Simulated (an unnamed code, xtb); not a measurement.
C5H7N3S: which of two isomers lies lower

Structure I is `[H]/N=C\[C@H](S)n1ccnc1`, a singlet and structure II is `[H]/N=C/c1c[nH]nc1SC`, a singlet. Both are isolated molecules in the gas phase, relaxed with PBE-D3(BJ)/def2-SVP; the shapes shown needn't be the lowest conformers.

I (Å):

| atom | x (Å) | y (Å) | z (Å) |
| --- | --- | --- | --- |
| C | -1.3348 | 0.8513 | -1.8724 |
| C | -0.3772 | -0.2608 | -1.4252 |
| C | -1.0470 | 0.0247 | 0.9950 |
| C | -0.3317 | -0.0353 | 2.1794 |
| C | 1.1131 | -0.3283 | 0.6178 |
| N | -2.3266 | 0.7613 | -2.6633 |
| N | -0.1050 | -0.1584 | -0.0095 |
| N | 1.0069 | -0.2529 | 1.9300 |
| S | -0.9062 | -1.9504 | -1.9640 |
| H | -2.4129 | -0.2331 | -2.9711 |
| H | -1.0763 | 1.8422 | -1.4359 |
| H | 0.5872 | -0.1129 | -1.9583 |
| H | -1.9632 | -2.0171 | -1.1054 |
| H | -2.1062 | 0.1912 | 0.7702 |
| H | -0.7169 | 0.0772 | 3.2008 |
| H | 2.0328 | -0.5068 | 0.0437 |

II (Å):

```xyz
16

C    -3.6179    0.6131   -1.2905
C    -1.1035    0.3380   -0.2463
C     1.0828   -0.1146   -0.2861
C     0.0661    0.2886    0.5891
C     0.1845    0.5841    2.0112
N    -0.8267   -0.0032   -1.5137
N     0.5025   -0.2698   -1.4999
N     1.3088    0.4951    2.6356
S    -2.7206    0.7821    0.2816
H    -3.5507   -0.4246   -1.6679
H    -3.2055    1.3027   -2.0510
H    -4.6703    0.8723   -1.0702
H     0.9531   -0.5566   -2.3693
H     2.1471   -0.2874   -0.0953
H    -0.7731    0.8892    2.4987
H     1.1749    0.7458    3.6291
```

Runs give these differences E(II) − E(I): GFN2-xTB +8.14 kcal/mol; HF/STO-3G −10.18 kcal/mol (at GFN2-xTB geometries); r2SCAN-D4/def2-SVP −2.82 kcal/mol (at GFN2-xTB geometries).

Task: Estimate E(II) − E(I) at the level CCSD(T)/def2-SVP + ΔMP2/def2-TZVPP.

Result: Too close to call at this level: CCSD(T)/def2-SVP + ΔMP2/def2-TZVPP gives E(II) − E(I) = +0.31 kcal/mol.

Level by level:

```csv
level,geometry,E(II) − E(I) (kcal/mol),departure from the last row (kcal/mol),"job, with rough time for the two"
GFN2-xTB,GFN2-xTB,+8.14,+7.83,optimisation
HF/STO-3G,GFN2-xTB,−10.18,−10.49,"single point, 0.62 s"
r2SCAN-D4/def2-SVP,GFN2-xTB,−2.82,−3.13,"single point, 6.6 s"
PBE-D3(BJ)/def2-SVP,PBE-D3(BJ)/def2-SVP,−1.80,−2.11,"optimisation, 41 s"
HF/def2-SVP,PBE-D3(BJ)/def2-SVP,+3.40,+3.09,part of the CCSD(T) run
MP2/def2-SVP,PBE-D3(BJ)/def2-SVP,+1.16,+0.84,part of the CCSD(T) run
CCSD(T)/def2-SVP,PBE-D3(BJ)/def2-SVP,+2.87,+2.56,single point
CCSD(T)/def2-SVP + ΔMP2/def2-TZVPP,PBE-D3(BJ)/def2-SVP,+0.31,,"single point, 3.4 min"
```

As drawn, II has 1 N–H, 1 C∷C, 1 N∷N, 1 C–S in place of 1 C–N, 2 C∷N, 1 S–H (∷ is an aromatic bond).

The largest departure from CCSD(T)/def2-SVP + ΔMP2/def2-TZVPP is that of HF/STO-3G, 10.49 kcal/mol. The last row adds to CCSD(T) the change of the MP2 difference between the two basis sets, here −2.56 kcal/mol.

With thermal terms from frequencies at re-optimised GFN2-xTB minima (ideal gas, soft modes damped towards free rotors, one conformer each, 298.15 K, 1 atm): the zero-point term adds +1.39 kcal/mol; ΔH is +1.93 and ΔG +1.49 kcal/mol.

The correlated steps freeze 13 core orbitals. Mirror images aren't counted in ΔG. Codes used: unnamed code, xtb 6.7.1; the last row on 4 threads of Arm Neoverse V1 on a shared host.
